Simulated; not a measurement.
Reaction (redistribution): `N[CH2][Ga]([NH2])[OH]` + `CN(C)BN` → `C[N](C)[Ga]([NH2])[OH]` + `NBCN`

Computed with an electronic-structure code on PBE0-D4/def2-TZVP structures; ΔE is electronic, products minus reactants. CBS: MP2 limit from def2 TZ/QZ plus the TZ coupled-cluster correction, frozen cores. Functionals use def2-TZVPP. B3LYP here is the variant with VWN-RPA as its local correlation; programs differ in this. For Ga outer-core shells are correlated without core-valence functions, which leaves a few kJ/mol of doubt a bond. Scalar relativity is left out up to krypton. One conformer a species, not always the lowest.

| level | ΔE (eV) |
| --- | --- |
| r2SCAN-D4 | 0.63 |
| B3LYP | 0.65 |
| CCSD/def2-TZVPP | 0.53 |
| MP2/CBS(def2) | 0.58 |

(1) What does CCSD(T)/CBS give? (Best estimate.)

Largest T1 diagnostic among the species: 0.013.

Results:

(1) Computed: +0.57 eV. The listed levels differ from it by 0.06, 0.08, -0.04, 0.01 eV.

From PBE to PBE0 (25 % exact exchange), in def2-TZVPP and without D4, ΔE moves by −0.05 eV. In def2-TZVPP, CCSD(T) changes the Hartree–Fock value by +0.05 eV (the triples alone add +0.01 eV) and MP2 changes it by +0.06 eV.

CCSD(T)/CBS has its own doubt, a few kJ/mol and more with outer-core shells, so smaller differences from it don't rank the levels.

Wall times of runs on species here: PBE0-D4/def2-TZVP vibrational analysis (3 runs), 2.8 to 3.2 min each. They ran on 2 to 4 threads of Intel Xeon Platinum 8259CL or Intel Xeon Platinum 8559C (where recorded). Some shared hosts; development build.
